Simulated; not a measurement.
One reagent, a row of partners

Insertion of a multiple bond into an element–hydrogen or element–carbon bond (the π bond opens): C₂H₂ (C#C) meets different compounds of Al. Each row is one chosen step, not always the lowest open to these reactants.

Gas-phase electronic energies, without zero-point energy, by CCSD(T) at an estimated basis limit (MP2 extrapolated from triple and quadruple zeta, plus CCSD(T) − MP2 in triple zeta); the program, def2-TZVPP and QZVPP, frozen cores, on PBE0-D4/def2-TZVP structures. Extrapolation: Hartree–Fock as exp(−7.88 √X), correlation as X^−2.97. All energies, in eV, count from the separated reactants, without counterpoise correction; the start and end structures are the complexes reached by relaxing down from the saddle, and deeper ones may exist. Brackets give SMILES, or, where every atom is bracketed, only which atoms are joined. Steps whose reference was doubtful or whose search ended elsewhere are left out.

| reactants | products | broken | formed | start structure | saddle | end structure | saddle by PBE-D4/TZ |
| --- | --- | --- | --- | --- | --- | --- | --- |
| AlHCl₂ ([Cl][AlH][Cl]) + C₂H₂ (C#C) | C₂H₃AlCl₂ ([CH2][CH][Al]([Cl])[Cl]) | Al–H | Al–C, C–H | -0.466 | 0.281 | -2.086 | -0.065 |
| C₂H₂ (C#C) + AlH₃ | C₂H₅Al ([CH2][CH][AlH2]) | Al–H | Al–C, C–H | -0.441 | 0.049 | -2.053 | -0.355 |
| C₃H₉Al ([CH3][Al]([CH3])[CH3]) + C₂H₂ (C#C) | C₅H₁₁Al ([CH3][CH][CH][Al]([CH3])[CH3]) | Al–C | Al–C, C–C | -0.344 | ? | -1.692 | 0.125 |

(1) What is the height of the saddle for C₃H₉Al ([CH3][Al]([CH3])[CH3]) + C₂H₂ (C#C)? (To be estimated.)

(2) How do the PBE-D4 saddles lie against the coupled-cluster estimate?

T1 diagnostic: at most 0.019.

For scale, one of the runs: CCSD(T)/def2-TZVPP, 351 basis functions, launched by `dft run in.yaml --threads 4 --pin off --events-out ev --progress --plain --max-ram 46080MiB --backend cuda --devices 0, --max-vram 37GiB`. Time: 6.5 s of wall clock on 4 CPU threads of an AMD EPYC 7R13 and a share of one NVIDIA H100; the host was shared. Peak host memory: 0.9 GiB.

## Answers

(1) By the calculation: 0.552 eV relative to the separated reactants, the highest of the series; above its start structure the barrier is 0.552 − (-0.344) ≈ 0.896 eV.

(2) All lower, by 0.346 to 0.427 eV.
